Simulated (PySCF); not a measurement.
Isomers of C7H10F2O, from PBE0-D3(BJ)/def2-SVP geometry optimisation, gas phase in PySCF 2.14.0. One conformer each, no zero-point energy, no frequencies.

**Question.** Which is lowest in electronic energy at this level?
A. `[F:1][CH:2]([F:3])[O:4][CH2:5][CH2:6][CH:7]=[C:8]1[CH2:9][CH2:10]1` with F1–C2–O4–C5 -80°, C2–O4–C5–C6 81°, O4–C5–C6–C7 179°, C5–C6–C7–C8 -118°: A = 4692, B = 423.2, C = 415.8 MHz, dipole 2.95 D
B. `[CH3:1][O:2][C@@H:3]1[CH2:4][CH2:5][CH:6]=[C:7]1[CH:8]([F:9])[F:10]` with C1–O2–C3–C4 -75°, C6–C7–C8–F9 117°, O2–C3–C4–C5 -139°, C3–C4–C5–C6 20°, C4–C5–C6–C7 -13°, O2–C3–C7–C6 136°: A = 1709, B = 1082, C = 732.4 MHz, dipole 2.92 D
C. `[F:1][CH2:2][C@@H:3]1[CH2:4][C@H:5]2[CH2:6][CH2:7][C@:8]1([F:9])[O:10]2` with F1–C2–C3–C4 -58°: A = 2245, B = 1157, C = 921.6 MHz, dipole 2.60 D

**Answer.** C. That is `FC[C@@H]1C[C@H]2CC[C@]1(F)O2`, 18.5 kcal/mol below the next.

```csv
SMILES,mapped SMILES,E (Eh),relative (kcal/mol),relative (kJ/mol),dipole (D)
FC[C@@H]1C[C@H]2CC[C@]1(F)O2,[F:1][CH2:2][C@@H:3]1[CH2:4][C@H:5]2[CH2:6][CH2:7][C@:8]1([F:9])[O:10]2,-546.69039,0.0,0.0,2.60
CO[C@@H]1CCC=C1C(F)F,[CH3:1][O:2][C@@H:3]1[CH2:4][CH2:5][CH:6]=[C:7]1[CH:8]([F:9])[F:10],-546.66096,18.5,77.3,2.92
FC(F)OCCC=C1CC1,[F:1][CH:2]([F:3])[O:4][CH2:5][CH2:6][CH:7]=[C:8]1[CH2:9][CH2:10]1,-546.62393,41.7,174.5,2.95
```

As drawn, the highest has a three-membered ring, two fluorines on one carbon and a C=C bond outside aromatic rings, which the lowest lacks.

Timing: 3 timed runs behind this (PBE0-D3(BJ)/def2-SVP geometry optimisation; inputs of 20 atoms) needed 2.9 to 6.1 min of wall time each, on one thread of Arm Neoverse V1 (where recorded). Some hosts were shared with other jobs.
